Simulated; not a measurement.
Values are calculated unless marked as measured or tabulated.
Initial-state core-level shifts of neutral seaborgium when its valence configuration changes from [Rn] 5f14 6d4 7s2. Level of theory: scalar-relativistic Kohn-Sham, LDA (Slater exchange, Perdew-Wang correlation), spin-polarised, spherical densities, finite nucleus; open shells are filled with parallel spins first (spin-orbit coupling, left out, can overturn this in heavy ions); Fermi nuclear charge, rms radius 5.97 fm (estimated from 0.836 A^(1/3) + 0.57 fm) (a radial shooting solver on a logarithmic mesh with Libxc functionals). Shifts are changes of the shell-averaged eigenvalues in eV (positive: less bound); the change of the density at the nucleus, which sets a Mossbauer isomer shift, is in e/bohr^3, on a base of 2.33e+07.

valence,1s,2p,4p,4d,density at nucleus
5f14 6d3 7s2 7p1,-3.367,-3.422,-3.398,-3.399,+194
5f14 6d6,+1.794,+1.926,+1.892,+1.895,-1391
5f12 6d4 7s2 7p2,-20.990,-21.866,-22.551,-22.530,+1372
5f13 6d4 7s2 7p1,-10.235,-10.649,-10.998,-10.989,+664
5f14 6d4 7s1 7p1,-1.773,-1.753,-1.762,-1.761,-606
5f14 6d5 7s1,+1.318,+1.381,+1.360,+1.361,-684
5f14 6d4.5 7s1.5,+0.663,+0.696,+0.684,+0.685,-355
5f14 6d4 7s1.5 7p0.5,-0.936,-0.926,-0.930,-0.930,-290
5f13 6d5 7s2,-6.662,-7.018,-7.394,-7.384,+454

Time and hardware: 10 timed runs behind this took 0.38 to 0.41 s of wall time each (median 0.4 s), on one thread (processor not recorded).
